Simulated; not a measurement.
Calculated with an electronic-structure code (gas phase, PBE0-D4/def2-TZVP geometries, no zero-point term in ΔE). CCSD(T)/CBS is the MP2 limit (def2-TZVPP, def2-QZVPP) plus CCSD(T) − MP2 in def2-TZVPP, frozen cores. For Ge outer-core shells are correlated without core-valence functions, which leaves a few kJ/mol of doubt a bond. Scalar relativity is left out up to krypton. Each species was taken in one conformer, which may not be the lowest.

Consider the substitution at a C–Ge bond: `[CH3][Ge][NH2]` + `CC(C)S` → `CSC(C)C` + `[NH2][GeH]`.

| level | ΔE (kJ/mol) |
| --- | --- |
| MP2/def2-TZVPP | 45.3 |
| MP2/CBS(def2) | 45.0 |

(1) What does CCSD(T)/CBS give? (An estimate is asked.)

Largest T1 diagnostic among the species: 0.015.

Answers

(1) The calculation gave: +43.1 kJ/mol. The listed levels differ from it by 2.2, 1.9 kJ/mol.

At CCSD(T), def2-SVP lies −6.3 kJ/mol from the extrapolated value and def2-TZVPP +0.3 kJ/mol. The D4 term adds −3.5 kJ/mol with B3LYP and −2.2 kJ/mol with PBE0; it sums over pairs of atoms, weighted by their polarisabilities, and B3LYP, whose exchange is more repulsive, gets the larger term. Leaving LDA and LC-ωPBE aside and taking each functional with its dispersion term where it has one, the values, not all of them listed here, spread over 7.6 kJ/mol, from B97M-V to B2PLYP.

B3LYP here is the variant with VWN-RPA as its local correlation; programs differ in this.

CCSD(T)/CBS has its own doubt, a few kJ/mol and more with outer-core shells, so smaller differences from it don't rank the levels.

Wall times of runs on species here (5 to 15 atoms): PBE0-D4/def2-TZVPP single point (4 runs), 1.1 to 4.2 s each on 2 to 4 threads; B97M-V/def2-TZVPP single point (4 runs), 2.5 to 12 s each on 2 to 4 threads; MP2/def2-QZVPP single point (2 runs), 14 to 46 s each on 4 threads; PBE0-D4/def2-TZVP vibrational analysis (4 runs), 20 s to 4.4 min each on 2 to 4 threads. They ran on AMD EPYC 7R13 or Arm Neoverse V1 (where recorded). Some hosts were shared with other jobs. The program was a development build.
